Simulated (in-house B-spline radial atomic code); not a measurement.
Radial electron density of No IX (No8+), [Rn] 5f8. Computed with an all-electron radial atomic-structure program (B-spline basis): scalar-relativistic (X2C) RPBE, spin-polarised, spherical fractional occupations, Fermi nucleus of rms radius 5.89892 fm.

One-electron X2C: radii and densities carry no picture-change correction, so inner-shell <1/r> comes out high (for 1s by about 2 % at Z = 33, 5 % at 54, 10 % at 75, 30 % at 118) and <r> low.

Columns: r (bohr), 4πr²n(r) (electrons per bohr), bar.

```
0.000196    12.56 ###
0.000243    16.11 ###
0.000301    20.43 ####
0.000373    25.71 #####
0.000462    32.08 #######
0.000572    39.73 ########
0.000709     48.9 ##########
0.000879     59.7 #############
 0.00109    72.23 ###############
 0.00135    86.34 ##################
 0.00167    101.8 ######################
 0.00207    118.2 #########################
 0.00257    134.8 #############################
 0.00318    149.7 ################################
 0.00394    161.6 ##################################
 0.00488    168.5 ####################################
 0.00605    168.8 ####################################
 0.00749    162.1 ##################################
 0.00928    150.2 ################################
  0.0115    137.7 #############################
  0.0142    131.7 ############################
  0.0177    139.1 ##############################
  0.0219    161.1 ##################################
  0.0271    189.3 ########################################
  0.0336    207.1 ############################################
  0.0416    200.4 ###########################################
  0.0515    175.9 #####################################
  0.0638    161.9 ##################################
  0.0791    178.5 ######################################
   0.098      202 ###########################################
   0.121    189.1 ########################################
    0.15    146.4 ###############################
   0.186    131.5 ############################
   0.231    150.4 ################################
   0.286    140.5 ##############################
   0.355     91.6 ###################
   0.439    59.46 #############
   0.544    55.14 ############
   0.674    48.27 ##########
   0.835    33.56 #######
    1.03    22.31 #####
    1.28    13.87 ###
    1.59    6.422 #
    1.97    1.859 
    2.44   0.3044 
    3.02  0.02394 
    3.74 0.0007576 
    4.64 6.907e-06
```

On this grid the curve has 4 maxima, near 0.00605, 0.0336, 0.098, 0.231 bohr.

The 6p down radial function P(r) = rR(r), positive near the nucleus:

| r (bohr) | P |
| --- | --- |
| 0.000243 | 0.001076 |
| 0.000373 | 0.001856 |
| 0.000572 | 0.003188 |
| 0.000879 | 0.005544 |
| 0.00135 | 0.00975 |
| 0.00207 | 0.01727 |
| 0.00318 | 0.03075 |
| 0.00488 | 0.05407 |
| 0.00749 | 0.09211 |
| 0.0115 | 0.1469 |
| 0.0177 | 0.2064 |
| 0.0271 | 0.2233 |
| 0.0416 | 0.1146 |
| 0.0638 | -0.1426 |
| 0.098 | -0.2959 |
| 0.15 | 0.03647 |
| 0.231 | 0.4107 |
| 0.355 | -0.1498 |
| 0.544 | -0.5579 |
| 0.835 | 0.4348 |
| 1.28 | 1.061 |
| 1.97 | 0.4985 |
| 3.02 | 0.06182 |
| 4.64 | 0.001109 |

The calculation behind this took 0.27 s of wall time on one thread (processor not recorded).
